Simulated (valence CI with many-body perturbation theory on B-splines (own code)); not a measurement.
# Bh⁹²⁺: calculated level list

Method: configuration interaction combined with many-body perturbation theory (CI+MBPT): five valence electrons over a frozen Dirac-Fock core [Ne], a basis of 11 s, 11 p, 10 d, 8 f, 5 g, 2 h functions for each j, with the one-electron correlation potential Σ1, the two-electron term Σ2, the three-electron term Σ3, Breit, model QED; selected CI, second order for the rest, scaled by the run's own slope (own B-spline code, finite nucleus).

No measured spectrum was set against this ion. As an estimate, large intervals hold to a few tenths of a per cent, small ones and those within an open d or f shell to about a per cent. Among the levels kept, up to 3900 cm⁻¹ of a level comes from second order outside the variational space, and about a tenth of that is noise between levels of different J, which matters for small intervals.

Levels 136 to 178 of 178, with energies above the lowest level, (3s^2 3p1/2^2 3p3/2) J=3/2. "Leading %" is the weight of the configuration and term that name the level; weights of strongly mixed levels are sums over their largest components and can fall short. In the jj column 3d3/2^4 stands for four electrons in 3d with j = 3/2.

```
No.  Configuration  Term     J  E (eV)  Leading %     Second component                     Leading jj
136     3s 3p2 3d2    2D   5/2  5717.9         26   10 % 3s 3p2 3d2 4D  3s 3p1/2 3p3/2 3d3/2^2 (96 %)
137     3s 3p2 3d2    4P   1/2  5721.6         20   18 % 3s 3p2 3d2 6D  3s 3p1/2 3p3/2 3d3/2^2 (80 %)
138         3p4 3d    2F   7/2  5724.2         10   10 % 3s 3p2 3d2 4D  3s 3p1/2 3p3/2 3d3/2^2 (70 %)
139      3s 3p3 3d   4D°   5/2  5729.0         34   25 % 3s 3p3 3d 4P°  3s 3p1/2 3p3/2^2 3d5/2 (91 %)
140      3s 3p3 3d   4D°   3/2  5739.9         35   22 % 3s 3p3 3d 2D°  3s 3p1/2 3p3/2^2 3d5/2 (96 %)
141      3s 3p3 3d   2F°   7/2  5740.8         46   13 % 3s 3p3 3d 4D°  3s 3p1/2 3p3/2^2 3d5/2 (80 %)
142      3s 3p3 3d   2S°   1/2  5740.8         43   32 % 3s 3p3 3d 2P°  3s 3p1/2 3p3/2^2 3d5/2 (95 %)
143      3s 3p3 3d   4D°   5/2  5741.4         29   18 % 3s 3p3 3d 4P°  3s 3p1/2 3p3/2^2 3d5/2 (85 %)
144        3s2 3d3    2D   3/2  5743.0         13      10 % 3s2 3d3 4F  3s 3p1/2 3p3/2 3d3/2^2 (54 %)
145      3s 3p3 3d   2G°   9/2  5750.7         40  18 % 3s2 3p 3d2 4G°  3s 3p1/2 3p3/2^2 3d5/2 (58 %)
146      3s 3p3 3d   2P°   3/2  5751.3         45   15 % 3s 3p3 3d 4S°  3s 3p1/2 3p3/2^2 3d5/2 (80 %)
147      3s 3p3 3d   4D°   7/2  5754.1         18   13 % 3s 3p3 3d 2G°  3s 3p1/2 3p3/2^2 3d5/2 (72 %)
148     3s 3p2 3d2    2P   1/2  5754.5         38   21 % 3s 3p2 3d2 4D  3s 3p1/2 3p3/2 3d3/2^2 (99 %)
149      3s 3p3 3d   4D°   5/2  5758.5         24   12 % 3s 3p3 3d 2D°  3s 3p1/2 3p3/2^2 3d5/2 (71 %)
150      3s 3p3 3d   2D°   5/2  5775.4         39   22 % 3s 3p3 3d 4P°  3s 3p1/2 3p3/2^2 3d5/2 (93 %)
151     3s 3p2 3d2    2F   5/2  5776.7         29   18 % 3s 3p2 3d2 4G  3s 3p1/2 3p3/2 3d3/2^2 (88 %)
152      3s 3p3 3d   4D°   7/2  5779.7         35   22 % 3s 3p3 3d 2F°  3s 3p1/2 3p3/2^2 3d5/2 (89 %)
153     3s 3p2 3d2    2D   3/2  5781.3         15   12 % 3s 3p2 3d2 4F  3s 3p1/2 3p3/2 3d3/2^2 (81 %)
154      3s 3p3 3d   2P°   3/2  5782.4         22   13 % 3s 3p3 3d 2D°  3s 3p1/2 3p3/2^2 3d5/2 (74 %)
155      3s 3p3 3d   2F°   7/2  5782.6         39   21 % 3s 3p3 3d 4F°  3s 3p1/2 3p3/2^2 3d5/2 (90 %)
156     3s 3p2 3d2    2P   1/2  5786.0         31   22 % 3s 3p2 3d2 4D  3s 3p1/2 3p3/2 3d3/2^2 (90 %)
157      3s 3p3 3d   2D°   5/2  5787.4         30   23 % 3s 3p3 3d 2F°  3s 3p1/2 3p3/2^2 3d5/2 (81 %)
158      3s 3p3 3d   4D°   1/2  5791.9         19   19 % 3s 3p3 3d 2S°  3s 3p1/2 3p3/2^2 3d5/2 (65 %)
159      3s 3p3 3d   2P°   3/2  5804.3         22   19 % 3s 3p3 3d 2D°  3s 3p1/2 3p3/2^2 3d5/2 (81 %)
160      3s 3p3 3d   2D°   3/2  5811.6         22   10 % 3s 3p3 3d 2P°  3s 3p1/2 3p3/2^2 3d5/2 (77 %)
161      3s 3p3 3d   4D°   5/2  5811.9         12   12 % 3s 3p3 3d 2D°  3s 3p1/2 3p3/2^2 3d5/2 (71 %)
162     3s2 3p 3d2   4G°   9/2  5814.1         44   22 % 3s 3p3 3d 2G°  3s^2 3p3/2 3d3/2 3d5/2 (67 %)
163     3s2 3p 3d2   2H°  11/2  5814.6         73  24 % 3s2 3p 3d2 4G°  3s^2 3p3/2 3d3/2 3d5/2 (97 %)
164     3s2 3p 3d2   4F°   7/2  5828.3         26   18 % 3s 3p3 3d 2F°  3s^2 3p3/2 3d3/2 3d5/2 (60 %)
165     3s2 3p 3d2   2G°   7/2  5830.8         39  20 % 3s2 3p 3d2 4D°  3s^2 3p3/2 3d3/2 3d5/2 (92 %)
166     3s2 3p 3d2   4D°   5/2  5836.0         31  14 % 3s2 3p 3d2 2F°  3s^2 3p3/2 3d3/2 3d5/2 (72 %)
167     3s2 3p 3d2   4P°   5/2  5836.6         40  12 % 3s2 3p 3d2 4D°  3s^2 3p3/2 3d3/2 3d5/2 (75 %)
168     3s2 3p 3d2   4D°   3/2  5842.7         20  19 % 3s2 3p 3d2 2D°  3s^2 3p3/2 3d3/2 3d5/2 (66 %)
169        3s2 3d3    2D   3/2  5851.3         26      21 % 3s2 3d3 4F            3s^2 3d3/2^3 (58 %)
170      3s 3p3 3d   2S°   1/2  5852.8         21  20 % 3s2 3p 3d2 2S°  3s^2 3p3/2 3d3/2 3d5/2 (57 %)
171     3s2 3p 3d2   2G°   7/2  5862.4         31  15 % 3s2 3p 3d2 2F°  3s^2 3p3/2 3d3/2 3d5/2 (76 %)
172     3s2 3p 3d2   2G°   9/2  5865.0         58  16 % 3s2 3p 3d2 2H°  3s^2 3p3/2 3d3/2 3d5/2 (83 %)
173     3s2 3p 3d2   4D°   5/2  5872.4         30  18 % 3s2 3p 3d2 2D°  3s^2 3p3/2 3d3/2 3d5/2 (69 %)
174     3s2 3p 3d2   2D°   3/2  5875.5         47  10 % 3s2 3p 3d2 4P°  3s^2 3p3/2 3d3/2 3d5/2 (85 %)
175     3s2 3p 3d2   4S°   3/2  5885.1         22   14 % 3s 3p3 3d 2P°  3s^2 3p3/2 3d3/2 3d5/2 (60 %)
176     3s2 3p 3d2   2P°   1/2  5885.9         68  19 % 3s2 3p 3d2 4D°  3s^2 3p3/2 3d3/2 3d5/2 (92 %)
177     3s2 3p 3d2   2F°   5/2  5890.3         62  12 % 3s2 3p 3d2 2D°  3s^2 3p3/2 3d3/2 3d5/2 (77 %)
178      3s 3p 3d3   4F°   3/2  5984.9         10      9 % 3p3 3d2 4F°   3p1/2^2 3p3/2 3d3/2^2 (62 %)
```

Where two levels of one J and parity lie close, their mixing, g and order are uncertain.

The calculation behind this took 2.5 min on one thread of Arm Neoverse V1. The host was shared with other jobs.
